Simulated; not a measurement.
Reaction (redistribution): `C[Si](C)(N)F` + `[NH2][Al]([OH])[SH]` → `C[Si](N)(O)F` + `[CH3][Al]([NH2])[SH]`

Gas-phase electronic energies from the program, PBE0-D4/def2-TZVP geometries. CCSD(T)/CBS adds triple-zeta CCSD(T) − MP2 to the extrapolated MP2 energy (def2 sets, frozen cores). This one scheme is used for every species. DFT in def2-TZVPP. Each species was taken in one conformer, which may not be the lowest.

```
             level  ΔE (eV)
            revPBE     0.19
           r2SCAN0     0.18
RPA@PBE/def2-TZVPP     0.20
     HF/def2-QZVPP     0.16
```

Task: What does CCSD(T)/CBS give? (Best estimate.)

Result: The calculation gave: +0.20 eV. The listed levels differ from it by -0.01, -0.02, 0.00, -0.04 eV.

Largest T1 diagnostic among the species: 0.011.

Leaving LDA and LC-ωPBE aside and taking each functional with its dispersion term where it has one, the values, not all of them listed here, spread over 0.04 eV, from B97M-V to BLYP-D4. In def2-TZVPP, CCSD(T) changes the Hartree–Fock value by +0.04 eV (the triples alone add +0.00 eV) and MP2 changes it by +0.06 eV. At CCSD(T), def2-SVP lies +0.07 eV from the extrapolated value and def2-TZVPP −0.00 eV.

CCSD(T)/CBS has its own doubt, a few kJ/mol and more with outer-core shells, so smaller differences from it don't rank the levels.

Wall times of runs on species here (8 to 13 atoms): BLYP-D4/def2-TZVPP single point (4 runs), 0.9 to 3.8 s each; PBE0-D4/def2-TZVP vibrational analysis (4 runs), 40 s to 3.5 min each. They ran on 2 to 4 threads of Intel Xeon 6975P-C or Intel Xeon at 2.8 GHz (where recorded). Some hosts were shared, and the program was a development build.
